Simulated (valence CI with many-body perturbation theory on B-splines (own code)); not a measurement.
The numbers below are computed, except where a source is named.
**Basis-set convergence for Cm LXXIV**

Method: valence CI with perturbative core correlation (CI+MBPT): five valence electrons over a frozen Dirac-Fock core [Ar], a basis of 7 s, 7 p, 8 d, 6 f, 4 g, 1 h functions for each j, with the one-electron correlation potential Σ1, the two-electron term Σ2, the three-electron term Σ3, Breit, model QED; selected CI, second order for the rest, scaled by the run's own slope (own B-spline code, finite nucleus).

No measured spectrum was set against this ion. As an estimate, large intervals hold to a few tenths of a per cent, small ones and those within an open d or f shell to about a per cent. The list stops below the first excitations out of the core. Only levels of the ground parity were solved; by the run's estimate the other parity begins above the list, which can be wrong where configurations are misplaced.

The reference run has the lowest level (3d3/2^4 3d5/2) J=5/2 and an ionisation energy of 9182.79 eV. Its largest variational space holds 19999 state functions.

Levels are named by their leading jj configuration (3d3/2^4 stands for four electrons in 3d with j = 3/2), which in mixed levels can hold well under half, so a name can repeat and another be missing. Letters in brackets count levels of one name in rising energy.

Changed runs:
A. basis 6 s, 6 p, 5 d, 5 f, 1 g
B. basis 5 s, 5 p, 4 d, 4 f

Excitation energies of the reference run in cm⁻¹, and shifts in cm⁻¹:

| Level | Reference | A | B |
| --- | --- | --- | --- |
| (3d3/2^3 3d5/2^2) J=5/2 [a] | 1821140 | -279 | -627 |
| (3d3/2^3 3d5/2^2) J=11/2 | 1936080 | +36 | +206 |
| (3d3/2^3 3d5/2^2) J=7/2 [a] | 1936630 | -88 | +129 |
| (3d3/2^3 3d5/2^2) J=3/2 [a] | 1969810 | -131 | +43 |
| (3d3/2^3 3d5/2^2) J=9/2 | 2014130 | +4.0 | +623 |
| (3d3/2^3 3d5/2^2) J=5/2 [b] | 2068190 | +28 | +954 |
| (3d3/2^3 3d5/2^2) J=7/2 [b] | 2112030 | +59 | +994 |
| (3d3/2^3 3d5/2^2) J=1/2 | 2138120 | -14 | +1055 |
| (3d3/2^3 3d5/2^2) J=3/2 [b] | 2344810 | +160 | +1588 |
| Ionisation energy (eV) | 9182.79 | -0.10 | -0.21 |

Time and hardware: 3 timed runs behind this needed 19 to 36 s of wall time each, on one thread of Arm Neoverse V1. The hosts were shared, so the times are rough.
